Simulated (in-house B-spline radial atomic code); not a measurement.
## Binding energies in Fm68+

NIST's tabulated ground configuration is [Ar] 3d10 4s2 4p2; each binding energy is the energy of the ion with one electron taken from that subshell, relaxed, less that of the parent. Level of theory: Dirac-Hartree-Fock, average of configuration, Fermi nucleus of rms radius 5.88517 fm; calculated with a radial B-spline atomic code at the basis-set limit. Energies include first-order Breit, QED and recoil terms.

```json
{"subshell": "1s", "X-ray name": "K", "binding energy (eV)": "146483", "-ε (eV)": "147540.0", "relaxation (eV)": "66.0"}
{"subshell": "2s", "X-ray name": "L1", "binding energy (eV)": "32065.1", "-ε (eV)": "32235.6", "relaxation (eV)": "24.1"}
{"subshell": "3s", "X-ray name": "M1", "binding energy (eV)": "11456.8", "-ε (eV)": "11496.0", "relaxation (eV)": "4.6"}
{"subshell": "3d3/2", "X-ray name": "M4", "binding energy (eV)": "9013.2", "-ε (eV)": "9032.5", "relaxation (eV)": "5.8"}
{"subshell": "3d5/2", "X-ray name": "M5", "binding energy (eV)": "8736", "-ε (eV)": "8750.8", "relaxation (eV)": "5.1"}
{"subshell": "4s", "X-ray name": "N1", "binding energy (eV)": "5596.8", "-ε (eV)": "5609.3", "relaxation (eV)": "0.5"}
{"subshell": "4p", "X-ray name": "N2,3", "binding energy (eV)": "5093.5", "-ε (eV)": "5101.9", "relaxation (eV)": "0.5"}
```

Relaxation = -ε minus the binding energy without Breit, QED and recoil terms.

(1) What does it cost to remove two 1s electrons?

Answers

(1) 295450 eV, which is 2488 eV more than the two single binding energies together.

Time and hardware: 17 timed runs behind this needed 0.41 to 0.72 s of wall time each (median 0.47 s), on one thread (processor not recorded).
